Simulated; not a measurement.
Results of a calculation; reference values are marked as such.
Dipole-allowed excitations along the series with 80 electrons in [Hg]. Level of theory: scalar-relativistic Kohn-Sham, PBE, spin-polarised, spherical densities, finite nucleus; Fermi nuclear charge, rms radius of each element as measured or else 0.836 A^(1/3) + 0.57 fm (a radial shooting solver on a logarithmic mesh with Libxc functionals). Time-dependent linear response with the Hartree and adiabatic LDA kernel, continuum included through the Sternheimer equations, no spin-orbit coupling, so fine structure and intercombination lines are absent. Lines are the poles of the dipole polarisability below minus the highest occupied eigenvalue, found on a grid refined at the orbital gaps; the lowest seven at most are given, and weak or close lines can be missed. The first line takes the name of the lowest orbital gap if no other gap lies below it; otherwise a line is named after a gap within 0.6 % of it, if that gap stands alone.

species,-e(HOMO) (eV),lowest orbital gap (eV),first line (eV),f,strongest line (eV),its f,static alpha (bohr^3)
Bk17+,335.23,6s-6p 49.289,53.448 (6s-6p),1.97,167.16 (unassigned),8.75,0.9183
Cf18+,364.32,6s-6p 52.809,57.102 (6s-6p),1.99,176.93 (unassigned),5.28,0.8223
Es19+,394.48,6s-6p 56.493,60.918 (6s-6p),2.01,174.54 (unassigned),7.04,0.7387

Timing: 3 timed runs behind this needed 21 to 26 s of wall time each, on one thread (processor not recorded).
